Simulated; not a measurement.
Geometry optimisation, RHF/def2-SVP.

Input:

```yaml
crystal:
  periodic: [false, false, false]
  atoms:
    - { symbol: In, position_ang: [-0.012741, 0.653712, -0.646931] }
    - { symbol: Cl, position_ang: [0.139671, -0.070014, 2.914262] }
    - { symbol: C, position_ang: [2.006545, 0.005693, -1.069407] }
    - { symbol: H, position_ang: [2.054431, -1.08296, -1.135788] }
    - { symbol: H, position_ang: [2.327111, 0.42938, -2.020631] }
    - { symbol: H, position_ang: [2.681386, 0.352031, -0.286851] }
    - { symbol: C, position_ang: [-2.027882, 0.037144, -1.143043] }
    - { symbol: H, position_ang: [-2.219115, -0.967387, -0.762968] }
    - { symbol: H, position_ang: [-2.746403, 0.732407, -0.711849] }
    - { symbol: H, position_ang: [-2.146183, 0.024079, -2.226957] }
    - { symbol: Br, position_ang: [-0.008935, 2.968648, 0.561786] }
    - { symbol: H, position_ang: [0.156415, 1.236366, 2.692776] }
basis:
  gaussian: { orbitals: def2-SVP }
hamiltonian:
  xc: hf
relax:
  f_tol: 0.03
  max_steps: 50
```

Run as:

```bash
$ dft run input.yaml --threads 4 --pin off --max-ram 5120MiB --backend cpu --events-out ev --progress --plain --runs-dir out
```

Q: Where does it end, and by what steps?

A: The forces met the threshold. After 8 steps the energy has fallen by 0.069 eV; Cl2 moved furthest, 0.41 Å.

```csv
step,energy less start (eV),largest force component (eV/Å),accepted
0,0.0000,1.366,yes
1,-0.0327,1.065,yes
2,-0.0458,0.995,yes
3,-0.0488,0.975,yes
4,-0.0634,0.373,yes
5,-0.0675,0.040,yes
6,-0.0684,0.051,yes
7,-0.0689,0.040,yes
8,-0.0691,0.004,yes
```

```xyz
12
Properties=species:S:1:pos:R:3
In 0.016 0.711 -0.606
Cl 0.018 -0.125 2.523
C 2.021 0.011 -1.044
H 2.050 -1.075 -1.142
H 2.364 0.453 -1.982
H 2.702 0.318 -0.251
C -1.998 0.039 -1.047
H -2.162 -0.963 -0.647
H -2.723 0.722 -0.607
H -2.156 0.006 -2.126
Br 0.041 3.075 0.430
H 0.031 1.147 2.664
```

Whether the end is a true minimum wasn't checked by a vibrational analysis.

Time of the run: 16 s on 4 threads of Arm Neoverse V2, with other jobs on the host, peak memory 0.44 GiB.
